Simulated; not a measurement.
Question: The mean radii <r> (bohr) of the occupied orbitals of an atom or ion are listed with their occupations. Calculated with a radial shooting solver on a logarithmic mesh with Libxc functionals: scalar-relativistic Kohn-Sham, BLYP, spin-polarised, spherical densities, point nucleus.

| orbital | occ. | <r> |
|---|---|---|
| 1s down | 1 | 0.01025 |
| 1s up | 1 | 0.01025 |
| 2s up | 1 | 0.04311 |
| 2s down | 1 | 0.04311 |
| 2p up | 3 | 0.04307 |
| 2p down | 3 | 0.04307 |
| 3s up | 1 | 0.1124 |
| 3s down | 1 | 0.1124 |
| 3p up | 3 | 0.1216 |
| 3p down | 3 | 0.1216 |
| 3d up | 5 | 0.1120 |
| 3d down | 5 | 0.1120 |
| 4s up | 1 | 0.2401 |
| 4s down | 1 | 0.2401 |
| 4p up | 3 | 0.2683 |
| 4p down | 3 | 0.2683 |
| 4d up | 5 | 0.2771 |
| 4d down | 5 | 0.2771 |
| 4f up | 7 | 0.2640 |
| 4f down | 7 | 0.2640 |
| 5s up | 1 | 0.4768 |
| 5s down | 1 | 0.4769 |
| 5p up | 3 | 0.5509 |
| 5p down | 3 | 0.5509 |
| 5d up | 5 | 0.6252 |
| 5d down | 5 | 0.6251 |
| 6s up | 1 | 0.9964 |
| 6s down | 1 | 0.9935 |
| 6p up | 3 | 1.262 |
| 5f up | 7 | 0.7771 |
| 6p down | 3 | 1.257 |
| 5f down | 7 | 0.7744 |
| 7s up | 1 | 2.656 |
| 7s down | 1 | 2.739 |
| 6d up | 5 | 1.974 |
| 6d down | 2 | 2.031 |

Name the element and its charge. Open shells, if any, are filled with parallel spins first.

Answer: Z = 109, meitnerium, charge 0: Mt in [Rn] 5f14 6d7 7s2. The 1s radius gives Z: for a bare nucleus <r> = (2 gamma + 1)/(2Z) with gamma = sqrt(1 - (Z/c)^2), 0.01015 bohr for Z = 109, and screening makes it slightly larger (0.01025 here). The occupations add up to 109, and the charge is Z minus that.

Timing: the calculation behind this needed 0.43 s of wall time on one thread (processor not recorded).
